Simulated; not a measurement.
Results of a calculation; reference values are marked as such.
Tb III, configuration [Kr] 4d10 4f9 5s1.75 5p6 6s0.25 (fractional occupations, a model configuration).

Code: a radial shooting solver on a logarithmic mesh with Libxc functionals. Model: Dirac Kohn-Sham, PBE, spin-unpolarised, spherical densities, finite nucleus; open shells are shared between the two j in proportion to 2j + 1; Fermi nuclear charge, rms radius 5.06 fm.

Energy parts (eV):
part                      energy
total                 -318831.92
kinetic                348633.78
electron-nucleus      -783877.15
Hartree                123400.58
exchange-correlation    -6989.13

Orbitals (lengths in bohr, moments of r in powers of bohr; r(90%) holds 90 % of the orbital's charge):
orbital,occ.,eigenvalue (eV),<r^2>,<r>,<1/r>,r(90%)
1s1/2,2,-51811.13,0.0006317,0.02151,73.09,0.0389
2s1/2,2,-8597.237,0.009829,0.09096,17.47,0.142
2p1/2,2,-8171.318,0.007124,0.07589,17.45,0.125
2p3/2,4,-7424.728,0.008354,0.08284,15.35,0.134
3s1/2,2,-1918.598,0.06538,0.2389,6.377,0.351
3p1/2,2,-1733.268,0.06079,0.2286,6.293,0.343
3p3/2,4,-1579.135,0.06780,0.2418,5.760,0.362
3d3/2,4,-1259.697,0.05393,0.2141,5.640,0.334
3d5/2,6,-1226.067,0.05589,0.2182,5.508,0.339
4s1/2,2,-392.2570,0.3312,0.5415,2.663,0.778
4p1/2,2,-319.6282,0.3481,0.5528,2.556,0.805
4p3/2,4,-285.3434,0.3868,0.5830,2.374,0.848
4d3/2,4,-165.7267,0.4434,0.6178,2.153,0.929
4d5/2,6,-159.5364,0.4589,0.6286,2.107,0.946
4f5/2,3.85714,-18.7826,1.033,0.8767,1.530,1.53
4f7/2,5.14286,-17.9899,1.077,0.8931,1.507,1.57
5s1/2,1.75,-62.7573,1.967,1.322,1.007,1.91
5p1/2,2,-43.1288,2.503,1.485,0.8861,2.18
5p3/2,4,-38.6541,2.842,1.582,0.8230,2.32
5d3/2,0,-14.6363,6.816,2.411,0.5329,3.74
5d5/2,0,-14.3001,7.111,2.463,0.5205,3.82
6s1/2,0.25,-14.9267,13.06,3.418,0.3707,4.90
6p1/2,0,-11.0581,18.46,4.063,0.3106,5.83
6p3/2,0,-10.4926,20.22,4.254,0.2962,6.09

The highest occupied level is 6s1/2 at -14.927 eV. Summed over all electrons, <r^2> = 41.18 bohr^2, which gives a Langevin (diamagnetic) susceptibility term of -32.6 x 10^-6 cm^3/mol.

Run on one thread of a shared host, so times are rough (Arm Neoverse N1): 0.24 s of CPU time, 0.24 s wall, 14 iterations on 2338 mesh points.
